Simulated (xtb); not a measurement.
xtb input (GFN2-xTB):

```bash
xtb mol.xyz --gfn 2 --sp --chrg 0 --uhf 2
```
mol.xyz:
```
5

C      1.30797626    -0.11530799    -0.13642293
C      0.12161185    -0.00590488    -0.01561909
O     -1.16888275     0.18455828     0.07224284
H      2.35837514    -0.21907017    -0.23917863
H     -1.58484181    -0.53011876     0.57348801
```

Output:

```
           -------------------------------------------------
          |                Calculation Setup                |
           -------------------------------------------------

           -------------------------------------------------
          |                 G F N 2 - x T B                 |
           -------------------------------------------------

        Reference                      10.1021/acs.jctc.8b01176
      * Hamiltonian:
        H0-scaling (s, p, d)           1.850000    2.230000    2.230000
        zeta-weighting                 0.500000
      * Dispersion:
        s8                             2.700000
        a1                             0.520000
        a2                             5.000000
        s9                             5.000000
      * Repulsion:
        kExp                           1.500000    1.000000
        rExp                           1.000000
      * Coulomb:
        alpha                          2.000000
        third order                    shell-resolved
        anisotropic                    true
        a3                             3.000000
        a5                             4.000000
        cn-shift                       1.200000
        cn-exp                         4.000000
        max-rad                        5.000000

          ...................................................
          :                      SETUP                      :
          :.................................................:
          :  # basis functions                  14          :
          :  # atomic orbitals                  14          :
          :  # shells                            8          :
          :  # electrons                        16          :
          :  max. iterations                   250          :
          :  Hamiltonian                  GFN2-xTB          :
          :  restarted?                      false          :
          :  GBSA solvation                  false          :
          :  PC potential                    false          :
          :  electronic temp.          300.0000000     K    :
          :  accuracy                    1.0000000          :
          :  -> integral cutoff          0.2500000E+02      :
          :  -> integral neglect         0.1000000E-07      :
          :  -> SCF convergence          0.1000000E-05 Eh   :
          :  -> wf. convergence          0.1000000E-03 e    :
          :  Broyden damping             0.4000000          :
          :  net charge                          0          :
          :  unpaired electrons                  2          :
          ...................................................

 iter      E             dE          RMSdq      gap      omega  full diag
   1     -9.1778423 -0.917784E+01  0.642E+00    0.49       0.0  T
   2     -9.1909484 -0.131061E-01  0.436E+00    0.40       1.0  T
   3     -9.1884903  0.245805E-02  0.119E+00    0.38       1.0  T
   4     -9.1934183 -0.492802E-02  0.236E-01    0.33       1.0  T
   5     -9.1934838 -0.654612E-04  0.118E-01    0.33       1.0  T
   6     -9.1934886 -0.478391E-05  0.285E-02    0.33       1.6  T
   7     -9.1934893 -0.717323E-06  0.997E-03    0.33       4.5  T
   8     -9.1934894 -0.946010E-07  0.149E-03    0.33      30.1  T
   9     -9.1934894 -0.630305E-09  0.385E-04    0.33     116.1  T
  10     -9.1934894 -0.114495E-09  0.100E-04    0.33     447.2  T

   *** convergence criteria satisfied after 10 iterations ***

         #    Occupation            Energy/Eh            Energy/eV
      -------------------------------------------------------------
         1        2.0000           -0.7293091             -19.8455
       ...           ...                  ...                  ...
         3        2.0000           -0.5994809             -16.3127
         4        2.0000           -0.5648809             -15.3712
         5        2.0000           -0.5378881             -14.6367
         6        2.0000           -0.4923232             -13.3968
         7        1.9915           -0.4012862             -10.9196
         8        1.0085           -0.3922329             -10.6732
         9        0.9984           -0.1343282              -3.6553 (HOMO)
        10        0.0016           -0.1221295              -3.3233 (LUMO)
        11                          0.0278448               0.7577
        12                          0.1477550               4.0206
        13                          0.3526862               9.5971
        14                          1.4734888              40.0957
      -------------------------------------------------------------
                  HL-Gap            0.0121987 Eh            0.3319 eV
             Fermi-level           -0.2624942 Eh           -7.1428 eV

 transition dipole moment (au) for excitation:           8           9
     X       Y       Z
   0.0004   0.0016   0.0026  total (au/Debye):    0.003   0.008
 dE (eV)             :    7.018
 oscillator strength :  0.22270E-05

 SCC (total)                   0 d,  0 h,  0 min,  0.003 sec
 SCC setup                      ...        0 min,  0.000 sec (  3.475%)
 Dispersion                     ...        0 min,  0.000 sec (  0.812%)
 classical contributions        ...        0 min,  0.000 sec (  2.037%)
 integral evaluation            ...        0 min,  0.000 sec (  7.169%)
 iterations                     ...        0 min,  0.002 sec ( 52.906%)
 molecular gradient             ...        0 min,  0.001 sec ( 19.627%)
 printout                       ...        0 min,  0.000 sec ( 13.689%)

         :::::::::::::::::::::::::::::::::::::::::::::::::::::
         ::                     SUMMARY                     ::
         :::::::::::::::::::::::::::::::::::::::::::::::::::::
         :: total energy              -9.027006901906 Eh    ::
         :: gradient norm              0.415541956203 Eh/a0 ::
         :: HOMO-LUMO gap              0.331943576091 eV    ::
         ::.................................................::
         :: SCC energy                -9.193489484075 Eh    ::
         :: -> isotropic ES            0.013076225464 Eh    ::
         :: -> anisotropic ES          0.002881087074 Eh    ::
         :: -> anisotropic XC          0.006253723112 Eh    ::
         :: -> dispersion             -0.001327197274 Eh    ::
         :: repulsion energy           0.166482582169 Eh    ::
         :: add. restraining           0.000000000000 Eh    ::
         :: total charge              -0.000000000000 e     ::
         :::::::::::::::::::::::::::::::::::::::::::::::::::::

           -------------------------------------------------
          |                Property Printout                |
           -------------------------------------------------

    * Orbital Energies and Occupations

         #    Occupation            Energy/Eh            Energy/eV
      -------------------------------------------------------------
         1        2.0000           -0.7293091             -19.8455
         2        2.0000           -0.6399582             -17.4141
         3        2.0000           -0.5994809             -16.3127
         4        2.0000           -0.5648809             -15.3712
         5        2.0000           -0.5378881             -14.6367
         6        2.0000           -0.4923232             -13.3968
         7        1.9915           -0.4012862             -10.9196
         8        1.0085           -0.3922329             -10.6732
         9        0.9984           -0.1343282              -3.6553 (HOMO)
        10        0.0016           -0.1221295              -3.3233 (LUMO)
        11                          0.0278448               0.7577
        12                          0.1477550               4.0206
        13                          0.3526862               9.5971
Note: The following floating-point exceptions are signalling: IEEE_UNDERFLOW_FLAG IEEE_DENORMAL
normal termination of xtb
        14                          1.4734888              40.0957
      -------------------------------------------------------------
                  HL-Gap            0.0121987 Eh            0.3319 eV
             Fermi-level           -0.2624942 Eh           -7.1428 eV

     #   Z          covCN         q      C6AA      α(0)
     1   6 C        1.908    -0.152    35.410     9.610
     2   6 C        1.836     0.058    29.695     8.804
     3   8 O        1.659    -0.266    18.431     5.796
     4   1 H        0.927     0.074     2.039     2.233
     5   1 H        0.805     0.286     0.765     1.374

 Mol. C6AA /au·bohr⁶  :        321.875825
 Mol. C8AA /au·bohr⁸  :       7805.598970
 Mol. α(0) /au        :         27.815727

Wiberg/Mayer (AO) data.
largest (>0.10) Wiberg bond orders for each atom

 ---------------------------------------------------------------------------
     #   Z sym  total        # sym  WBO       # sym  WBO       # sym  WBO
 ---------------------------------------------------------------------------
     1   6 C    3.026 --     2 C    1.902     4 H    0.974     3 O    0.126
     2   6 C    3.283 --     1 C    1.902     3 O    1.339
     3   8 O    2.335 --     2 C    1.339     5 H    0.859     1 C    0.126
     4   1 H    0.994 --     1 C    0.974
     5   1 H    0.916 --     3 O    0.859
 ---------------------------------------------------------------------------

Topologies differ in total number of bonds
Writing topology from bond orders to xtbtopo.mol

molecular dipole:
                 x           y           z       tot (Debye)
 q only:       -0.298      -0.378       0.277
   full:       -0.336      -0.534       0.378       1.870
molecular quadrupole (traceless):
                xx          xy          yy          xz          yz          zz
 q only:        1.520       1.511      -0.817      -1.352      -0.477      -0.703
  q+dip:        3.078       1.967      -1.645      -2.020      -0.598      -1.433
   full:        1.955       2.266      -1.583      -1.760       0.335      -0.372

           -------------------------------------------------
          | TOTAL ENERGY               -9.027006901906 Eh   |
          | GRADIENT NORM               0.415541956203 Eh/α |
          | HOMO-LUMO GAP               0.331943576091 eV   |
           -------------------------------------------------

------------------------------------------------------------------------
------------------------------------------------------------------------
 total:
 SCF:
```
